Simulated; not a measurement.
Reaction (formal exchange of groups at the Si–C bond): `C[SiH]1[CH2][AlH]1` + `[SiH3][SiH2]I` → `[SiH3][SiH2][SiH]1[CH2][AlH]1` + `CI`

Computed with an electronic-structure code on PBE0-D4/def2-TZVP structures; ΔE is electronic, products minus reactants. CBS: MP2 limit from def2 TZ/QZ plus the TZ coupled-cluster correction, frozen cores. DFT in def2-TZVPP. Elements past krypton have def2 core potentials. For I outer-core shells are correlated without core-valence functions, which leaves a few kJ/mol of doubt a bond. One conformer a species, not always the lowest.

CCSD(T)/CBS gives +106.7 kJ/mol.

Problem. Another level gave +105.8 kJ/mol. Which?
A. MP2/def2-TZVPP
B. PBE-D4/def2-TZVPP
C. CCSD/def2-TZVPP
D. HF/def2-TZVPP

Solution. C. CCSD/def2-TZVPP 105.8, PBE-D4 94.6, MP2/def2-TZVPP 112.4, HF/def2-TZVPP 121.8 kJ/mol.

Largest T1 diagnostic among the species: 0.014.

From PBE to PBE0 (25 % exact exchange), in def2-TZVPP and without D4, ΔE moves by +7.6 kJ/mol. In def2-TZVPP, CCSD(T) changes the Hartree–Fock value by −19.7 kJ/mol (the triples alone add −3.8 kJ/mol) and MP2 changes it by −9.4 kJ/mol.

CCSD(T)/CBS has its own doubt, a few kJ/mol and more with outer-core shells, so smaller differences from it don't rank the levels.

Wall times of runs on species here (5 to 14 atoms): PBE-D4/def2-TZVPP single point (4 runs), 0.65 to 3.2 s each; CCSD(T)/def2-TZVPP single point (4 runs), 5.5 s to 10 min each. They ran on 2 to 4 threads of various AMD EPYC and Arm Neoverse processors. The hosts were shared, and the program was a development build.
